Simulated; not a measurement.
Results of a calculation; reference values are marked as such.
The titanium ion Ti+, 21 electrons, occupied as [Ar] 3d2 4s1.

Level of theory: non-relativistic Kohn-Sham, BLYP, spin-polarised, spherical densities, point nucleus; open shells are filled with parallel spins first (a radial shooting solver on a logarithmic mesh with Libxc functionals).

Energy parts (eV):
| part | energy |
|---|---|
| total | -23105.828 |
| kinetic | 23086.602 |
| electron-nucleus | -54575.488 |
| Hartree | 9521.266 |
| exchange-correlation | -1138.209 |

Orbitals (lengths in bohr, moments of r in powers of bohr):
orbital  occ.  eigenvalue (eV)      <r^4>     <r^2>   <1/r>
1s up       1        -4845.646  0.0001117  0.006607   21.53
1s down     1        -4845.613  0.0001117  0.006607   21.53
2s up       1        -538.1360    0.02840    0.1271   4.489
2s down     1        -537.5440    0.02829    0.1269   4.493
2p up       3        -450.8194    0.02246    0.1044   4.429
2p down     3        -450.3558    0.02234    0.1042   4.432
3s up       1         -69.4831      2.291     1.187   1.385
3s down     1         -67.6112      2.305     1.190   1.383
3p up       3         -46.5271      3.429     1.395   1.261
3p down     3         -44.6865      3.469     1.401   1.259
3d up       2         -12.0648      22.02     2.954  0.8994
3d down     0         -10.3486      24.80     3.092  0.8886
4s up       1         -10.7337      194.7     11.20  0.4148

The highest occupied level is 4s up at -10.734 eV. Summed over all electrons, <r^2> = 28.77 bohr^2, which gives a Langevin (diamagnetic) susceptibility term of -22.8 x 10^-6 cm^3/mol. For comparison, the ionisation energy in NIST's Atomic Spectra Database is 13.576 eV (measured). In exact Kohn-Sham theory the highest level is minus the ionisation energy, but local and semilocal functionals leave it too shallow, through self-interaction and a potential that decays too fast; potentials with the right tail come closer.

Cost: the run behind this needed 0.18 s on one thread (processor not recorded).
